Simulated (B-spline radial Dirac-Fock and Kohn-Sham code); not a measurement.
In the model described below, an N5 (4d5/2) vacancy in the free flerovium atom, configuration 1s2 2s2 2p6 3s2 3p6 3d10 4s2 4p6 4d10 4f14 5s2 5p6 5d10 5f14 6s2 6p6 6d10 7s2 7p2 (predicted ground configuration), lives for 0.082 fs, which corresponds to a natural width of 8.05 eV. Out of 1000 such holes, about 2.2 decay by emitting a photon, 784 by a Coster-Kronig transition that moves the hole within the N shell, and the rest by ordinary Auger emission. The strongest X-ray line is N5-O7 at 1551.5 eV, with 54 % of the radiative rate. The strongest electron group is N5-N7O5 near 219 eV, with 21 % of the non-radiative rate. The Coster-Kronig yields by final subshell (the deeper hole where both stay in the shell) are N6 0.139, N7 0.645. Independent-particle models tend to overestimate Coster-Kronig rates.

Calculated with a B-spline atomic structure program, using one-electron (LDA, Dirac) transition rates at Dirac-Fock energies.
